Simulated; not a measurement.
Lr XC, configuration [Ne] 3s2 3p1.75 4f0.25 (fractional occupations, a model configuration). All-electron calculation, scalar-relativistic Kohn-Sham, exchange-only PBE, spin-polarised, spherical densities, point nucleus; open shells are filled with parallel spins first (spin-orbit coupling, left out, can overturn this in heavy ions). Program: a radial shooting solver on a logarithmic mesh with Libxc functionals.

Radial electron density D(r) = 4 pi r^2 rho(r):

```
   r/bohr * D(r) (the largest magnitude, 180, reaches the edge; | marks zero)
 0.000547 |     *
0.0006118 |      *
0.0006898 |       *
0.0007715 |         *
 0.000863 |          *
0.0009653 |           *
  0.00108 |             *
 0.001217 |               *
 0.001362 |                 *
 0.001523 |                   *
 0.001703 |                     *
 0.001905 |                        *
 0.002131 |                          *
 0.002403 |                             *
 0.002688 |                                *
 0.003006 |                                  *
 0.003362 |                                     *
 0.003761 |                                        *
  0.00424 |                                          *
 0.004743 |                                            *
 0.005305 |                                             *
 0.005934 |                                              *
 0.006637 |                                              *
 0.007483 |                                             *
  0.00837 |                                            *
 0.009362 |                                           *
  0.01047 |                                         *
  0.01171 |                                       *
  0.01321 |                                     *
  0.01477 |                                    *
  0.01652 |                                     *
  0.01848 |                                      *
  0.02067 |                                         *
  0.02312 |                                            *
  0.02607 |                                                *
  0.02916 |                                                    *
  0.03261 |                                                      *
  0.03648 |                                                      *
   0.0408 |                                                   *
    0.046 |                                              *
  0.05145 |                                       *
  0.05755 |                               *
  0.06437 |                        *
    0.072 |                   *
  0.08118 |                *
   0.0908 |              *
   0.1016 |              *
   0.1136 |             *
   0.1271 |           *
   0.1433 |        *
   0.1602 |     *
   0.1792 |   *
   0.2005 | *
   0.2242 |*
   0.2508 |*
   0.2828 *
   0.3163 *
   0.3538 *
   0.3957 *
   0.4426 *
    0.499 *
   0.5582 *
```

D(r) has 2 maxima, at r = 0.00643, 0.0345 bohr, and minima at 0.0154 bohr, inside which lie 1.89 electrons.

Timing: the calculation behind this needed 0.14 s (wall time) on one thread (processor not recorded).
